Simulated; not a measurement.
A set of 12 reactions (group exchange), with CCSD(T)/CBS values in kJ/mol:

| reaction | ΔE |
| --- | --- |
| `C[Si](Cl)(Cl)Cl` + `[SnH4]` → `Cl[Si](Cl)(Cl)[SnH3]` + CH₄ | -18.8 |
| `CB[SiH2]C` + `C=C1CC1` → `C=C1CC1C` + `B[SiH2]C` | 43.0 |
| `[CH3][In]([NH2])[OH]` + `[GaH3]` → `[CH3][In]([OH])[GaH2]` + NH₃ | -53.7 |
| `F[SiH2][SiH]1C[SiH2]1` + `BC[SiH3]` → `F[SiH2]BC[SiH3]` + `C1[SiH2][SiH2]1` | 27.4 |
| `N#Cc1cccs1` + `CC` → `CCC#N` + `c1ccsc1` | -2.3 |
| `C=[CH][AlH][CH3]` + `COC` → `CO[CH2][AlH][CH3]` + `C=C` | 31.3 |
| `C[SiH](F)[O][AlH2]` + `C=CF` → `C[SiH](F)F` + `C=C[O][AlH2]` | -28.4 |
| `B[SiH2][SiH](N)F` + SiH₄ → `N[SiH](F)[SiH2][SiH3]` + BH₃ | -15.5 |
| `[SeH][SiH2][TeH]` + `[Cl][GaH][Cl]` → `[Cl][Ga]([Cl])[SeH]` + `[SiH3][TeH]` | -37.7 |
| `C[CH](Cl)[SnH3]` + `C#N` → `N#[C][SnH3]` + `CCCl` | -55.5 |
| `C=C(C)C(=O)Cl` + CH₄ → `C=C(C)C(C)=O` + HCl | -1.0 |
| `NC#C[SeH]` + `N=C=CF` → `N=C=C(F)[SeH]` + `C#CN` | 0.0 |

Isolated molecules relaxed with PBE0-D4/def2-TZVP; ΔE leaves out vibrations. CBS: MP2 limit from def2 TZ/QZ plus the TZ coupled-cluster correction, frozen cores. This one scheme is used for every species. Functionals use def2-TZVPP. B3LYP here is the variant with VWN-RPA as its local correlation; programs differ in this. def2 core potentials past Kr. For Ga, In, Se, Sn, Te outer-core shells are correlated without core-valence functions, which leaves a few kJ/mol of doubt a bond. Scalar relativity is left out up to krypton. Each species was taken in one conformer, which may not be the lowest.

Q: Give the mean, mean absolute and largest difference (level minus CCSD(T)/CBS, kJ/mol) for: PBE-D4, r2SCAN-D4, PBE0-D4, B3LYP-D4, ωB97X-V, PBE, r2SCAN, PBE0, HF/def2-TZVPP, CCSD/def2-TZVPP, CCSD(T)/def2-TZVPP, HF/def2-QZVPP, MP2/def2-QZVPP, HF/CBS(def2). (An estimate is asked.)

A: The calculation gave: 
```tsv
level	mean	mean absolute	largest
PBE-D4	2.2	6.3	19.6
r2SCAN-D4	2.9	4.9	16.9
PBE0-D4	1.0	3.6	-9.6
B3LYP-D4	1.3	3.9	11.1
ωB97X-V	1.0	3.1	8.7
PBE	2.2	6.5	20.2
r2SCAN	2.9	5.0	17.3
PBE0	1.0	4.2	-9.3
HF/def2-TZVPP	-1.6	10.0	-29.0
CCSD/def2-TZVPP	-0.4	3.9	10.7
CCSD(T)/def2-TZVPP	0.5	2.7	9.0
HF/def2-QZVPP	-1.4	10.2	-29.0
MP2/def2-QZVPP	1.3	2.6	6.3
HF/CBS(def2)	-1.4	10.2	-29.0
```

The largest T1 diagnostic in the set is 0.015, for `[CH3][In]([OH])[GaH2]` (customary mark 0.02).

CCSD(T)/CBS is a level of theory with its own doubt, and the functionals carry their triple-zeta basis error, so these figures describe this set and don't rank the functionals.

Wall-clock times of runs on species here (2 to 14 atoms): PBE-D4/def2-TZVPP single point (47 runs), 0.25 to 8.6 s each on 2 to 4 threads; r2SCAN-D4/def2-TZVPP single point (47 runs), 0.6 to 13 s each on 2 to 4 threads; MP2/def2-QZVPP single point (36 runs), 3.8 to 46 s each on 2 to 4 threads, plus one NVIDIA H100 GPU for one of the runs; PBE0-D4/def2-TZVP vibrational analysis (38 runs), 1.5 s to 6.9 min each on 2 to 4 threads, plus one NVIDIA H100 GPU for one of the runs. They ran on various AMD EPYC, Arm Neoverse and Intel Xeon processors (where recorded). Some hosts and some GPUs were shared, so the times are rough. The program was a development build.
